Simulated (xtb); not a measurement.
xtb input (GFN1-xTB):

```bash
xtb mol.xyz --gfn 1 --sp --chrg 0 --uhf 0
```
mol.xyz:
```
3

Ba     0.22286265     0.11814199     0.09208405
F     -0.93947669     1.07912345    -1.54686345
F     -0.44722427    -1.81422916     0.97389600
```

Output:

```
           -------------------------------------------------
          |                Calculation Setup                |
           -------------------------------------------------

           -------------------------------------------------
          |                 G F N 1 - x T B                 |
           -------------------------------------------------

        Reference                      10.1021/acs.jctc.7b00118
      * Hamiltonian:
        H0-scaling (s, p, d)           1.850000    2.250000    2.000000
        zeta-weighting                 0.000000
      * Dispersion:
        s8                             2.400000
        a1                             0.630000
        a2                             5.000000
        s9                             0.000000
      * Repulsion:
        kExp                           1.500000
        rExp                           1.000000
      * Coulomb:
        alpha                          2.000000
        third order                    atomic
        anisotropic                    false
      * Halogen bond correction:
        rad-scale                      1.300000
        damping                        0.440000

          ...................................................
          :                      SETUP                      :
          :.................................................:
          :  # basis functions                  18          :
          :  # atomic orbitals                  17          :
          :  # shells                            7          :
          :  # electrons                        16          :
          :  # halogen bonds                     0          :
          :  max. iterations                   250          :
          :  Hamiltonian                  GFN1-xTB          :
          :  restarted?                      false          :
          :  GBSA solvation                  false          :
          :  PC potential                    false          :
          :  electronic temp.          300.0000000     K    :
          :  accuracy                    1.0000000          :
          :  -> integral cutoff          0.2500000E+02      :
          :  -> integral neglect         0.1000000E-07      :
          :  -> SCF convergence          0.1000000E-05 Eh   :
          :  -> wf. convergence          0.2000000E-04 e    :
          :  Broyden damping             0.4000000          :
          :  net charge                          0          :
          :  unpaired electrons                  0          :
          ...................................................

 iter      E             dE          RMSdq      gap      omega  full diag
   1    -10.2388525 -0.102389E+02  0.962E+00    0.96       0.0  T
   2    -10.6439531 -0.405101E+00  0.848E+00    8.88       1.0  T
   3    -10.7543819 -0.110429E+00  0.600E+00    5.92       1.0  T
   4    -40.7742716 -0.300199E+02  0.678E+01    0.07       1.0  T
   5    -51.2585924 -0.104843E+02  0.717E+01    0.03       1.0  T
   6    -55.5766365 -0.431804E+01  0.738E+01    0.02       1.0  T
   7    -10.8834069  0.446932E+02  0.909E+00    2.87       1.0  T
   8    -10.6245652  0.258842E+00  0.732E+00    9.49       1.0  T
   9    -10.7962233 -0.171658E+00  0.365E+00    4.97       1.0  T
  10    -10.8321471 -0.359238E-01  0.283E+00    4.20       1.0  T
  11    -10.8205201  0.116270E-01  0.310E+00    4.45       1.0  T
  12    -10.8466344 -0.261143E-01  0.246E+00    3.89       1.0  T
  13    -10.8428270  0.380743E-02  0.256E+00    3.98       1.0  T
  14    -10.8808414 -0.380144E-01  0.132E+00    3.03       1.0  T
  15    -10.8811108 -0.269394E-03  0.124E+00    3.03       1.0  T
  16    -10.8882070 -0.709621E-02  0.652E-01    2.58       1.0  T
  17    -10.8871090  0.109802E-02  0.768E-01    2.77       1.0  T
  18    -10.8882498 -0.114084E-02  0.457E-01    2.60       1.0  T
  19    -10.8878234  0.426397E-03  0.480E-01    2.71       1.0  T
  20    -10.8882456 -0.422167E-03  0.203E-01    2.60       1.0  T
  21    -10.8881970  0.486090E-04  0.161E-01    2.65       1.0  T
  22    -10.8882496 -0.526042E-04  0.431E-02    2.60       1.3  T
  23    -10.8882534 -0.381635E-05  0.267E-02    2.62       2.2  T
  24    -10.8882558 -0.239534E-05  0.719E-03    2.61       8.0  T
  25    -10.8882561 -0.293270E-06  0.185E-03    2.62      31.2  T
  26    -10.8882561 -0.159221E-07  0.198E-05    2.62    2915.1  T
  27    -10.8882561 -0.159872E-12  0.617E-07    2.62   93499.4  T

   *** convergence criteria satisfied after 27 iterations ***

         #    Occupation            Energy/Eh            Energy/eV
      -------------------------------------------------------------
         1        2.0000           -0.7042821             -19.1645
         2        2.0000           -0.7029430             -19.1281
         3        2.0000           -0.4344166             -11.8211
         4        2.0000           -0.4343589             -11.8195
         5        2.0000           -0.4323852             -11.7658
         6        2.0000           -0.4279144             -11.6441
         7        2.0000           -0.4270268             -11.6200
         8        2.0000           -0.4240055             -11.5378 (HOMO)
         9                         -0.3278590              -8.9215 (LUMO)
        10                         -0.2965149              -8.0686
        11                         -0.2942794              -8.0078
        12                         -0.2912763              -7.9260
        13                         -0.2049823              -5.5779
       ...                                ...                  ...
        17                         -0.0917864              -2.4976
      -------------------------------------------------------------
                  HL-Gap            0.0961465 Eh            2.6163 eV
             Fermi-level           -0.3759323 Eh          -10.2296 eV

 SCC (total)                   0 d,  0 h,  0 min,  0.010 sec
 SCC setup                      ...        0 min,  0.000 sec (  2.443%)
 Dispersion                     ...        0 min,  0.000 sec (  0.846%)
 classical contributions        ...        0 min,  0.000 sec (  0.342%)
 integral evaluation            ...        0 min,  0.001 sec ( 11.628%)
 iterations                     ...        0 min,  0.006 sec ( 66.338%)
 molecular gradient             ...        0 min,  0.001 sec ( 12.961%)
 printout                       ...        0 min,  0.000 sec (  4.447%)

         :::::::::::::::::::::::::::::::::::::::::::::::::::::
         ::                     SUMMARY                     ::
         :::::::::::::::::::::::::::::::::::::::::::::::::::::
         :: total energy             -10.884900013949 Eh    ::
         :: gradient norm              0.022517619435 Eh/a0 ::
         :: HOMO-LUMO gap              2.616280134043 eV    ::
         ::.................................................::
         :: SCC energy               -10.888256094818 Eh    ::
         :: -> electrostatic           0.151918193519 Eh    ::
         :: repulsion energy           0.003641810098 Eh    ::
         :: dispersion energy         -0.000285729230 Eh    ::
         :: halogen bond corr.         0.000000000000 Eh    ::
         :: add. restraining           0.000000000000 Eh    ::
         :: total charge               0.000000000000 e     ::
         :::::::::::::::::::::::::::::::::::::::::::::::::::::

           -------------------------------------------------
          |                Property Printout                |
           -------------------------------------------------

    * Orbital Energies and Occupations

         #    Occupation            Energy/Eh            Energy/eV
      -------------------------------------------------------------
         1        2.0000           -0.7042821             -19.1645
Note: The following floating-point exceptions are signalling: IEEE_DENORMAL
normal termination of xtb
         2        2.0000           -0.7029430             -19.1281
         3        2.0000           -0.4344166             -11.8211
         4        2.0000           -0.4343589             -11.8195
         5        2.0000           -0.4323852             -11.7658
         6        2.0000           -0.4279144             -11.6441
         7        2.0000           -0.4270268             -11.6200
         8        2.0000           -0.4240055             -11.5378 (HOMO)
         9                         -0.3278590              -8.9215 (LUMO)
        10                         -0.2965149              -8.0686
        11                         -0.2942794              -8.0078
        12                         -0.2912763              -7.9260
        13                         -0.2049823              -5.5779
        14                         -0.1990318              -5.4159
        15                         -0.1780193              -4.8442
        16                         -0.0979849              -2.6663
        17                         -0.0917864              -2.4976
      -------------------------------------------------------------
                  HL-Gap            0.0961465 Eh            2.6163 eV
             Fermi-level           -0.3759323 Eh          -10.2296 eV

  Mulliken/CM5 charges         n(s)   n(p)   n(d)
     1Ba    1.01020  1.37718   0.288  0.079  0.623
     2F    -0.50510 -0.68859   1.866  5.639  0.000
     3F    -0.50510 -0.68859   1.866  5.639  0.000

Wiberg/Mayer (AO) data.
largest (>0.10) Wiberg bond orders for each atom

 ---------------------------------------------------------------------------
     #   Z sym  total        # sym  WBO       # sym  WBO       # sym  WBO
 ---------------------------------------------------------------------------
     1  56 Ba   1.791 --     2 F    0.895     3 F    0.895
     2   9 F    0.922 --     1 Ba   0.895
     3   9 F    0.922 --     1 Ba   0.895
 ---------------------------------------------------------------------------

Topologies differ in total number of bonds
Writing topology from bond orders to xtbtopo.mol

 dipole moment from electron density (au)
     X       Y       Z
   2.5529   1.3533   1.0548  total (Debye):    7.818

           -------------------------------------------------
          | TOTAL ENERGY              -10.884900013949 Eh   |
          | GRADIENT NORM               0.022517619435 Eh/α |
          | HOMO-LUMO GAP               2.616280134043 eV   |
           -------------------------------------------------

------------------------------------------------------------------------
------------------------------------------------------------------------
 total:
 SCF:
```
